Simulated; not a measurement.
`F/C=C/Br` and `[GeH3]/[CH]=C\Br` differ in one atom or group (the configuration at the double bond changes too).

PBE0-D4/def2-TZVP geometries, multiplicity 1.

Scalar relativity is left out up to krypton.

| property | `F/C=C/Br` |
| --- | --- |
| HOMO–LUMO gap (PBE/def2-TZVPP) / eV | 4.89 |
| LUMO energy (PBE0/def2-TZVPP) / eV | -0.25 |
| size of the dipole moment (ωB97M-V/def2-TZVPP) / D | 0.19 |
| HOMO–LUMO gap (B3LYP/def2-TZVPP) / eV | 6.61 |
| HOMO energy (ωB97M-V/def2-TZVPP) / eV | -9.52 |
| HOMO energy (B3LYP/def2-TZVPP) / eV | -7.12 |

(1) What does the change do to each property? (An estimate is asked.)

## Answers

(1) The calculation gave: 
| property | `[GeH3]/[CH]=C\Br` | shift |
| --- | --- | --- |
| HOMO–LUMO gap (PBE/def2-TZVPP) / eV | 4.69 | -0.20 |
| LUMO energy (PBE0/def2-TZVPP) / eV | -0.76 | -0.51 |
| size of the dipole moment (ωB97M-V/def2-TZVPP) / D | 1.35 | 1.16 |
| HOMO–LUMO gap (B3LYP/def2-TZVPP) / eV | 6.31 | -0.30 |
| HOMO energy (ωB97M-V/def2-TZVPP) / eV | -9.66 | -0.14 |
| HOMO energy (B3LYP/def2-TZVPP) / eV | -7.27 | -0.15 |

With PBE0 the HOMO falls by 0.17 eV and the LUMO falls by 0.51 eV, so the gap narrows by about 0.34 eV. PBE moves the HOMO by -0.25 eV and ωB97M-V by -0.14 eV. Dipoles are sizes alone; their direction can turn.

B3LYP here is the variant with VWN-RPA as its local correlation; programs differ in this.

Spin–orbit coupling is left out; it splits and shifts lone-pair levels of the heavy atoms by tenths of an eV.

Positive LUMOs are unbound, so they and the gaps depend on the basis.

Wall times of runs on species here (6 to 9 atoms): PBE0-D4/def2-TZVPP single point (2 runs), 3.2 to 3.6 s each on 2 to 4 threads; B97M-V/def2-TZVPP single point, 11 s on 2 threads; wB97M-V/def2-TZVPP single point (2 runs), 11 to 12 s each on 2 to 4 threads; PBE0-D4/def2-TZVP relaxation (2 runs), 25 to 26 s each on 2 to 4 threads; PBE0-D4/def2-TZVP vibrational analysis, 92 s on 2 threads. They ran on Arm Neoverse V1 or Arm Neoverse V2. The hosts were shared, so the times are rough. The program was a development build.
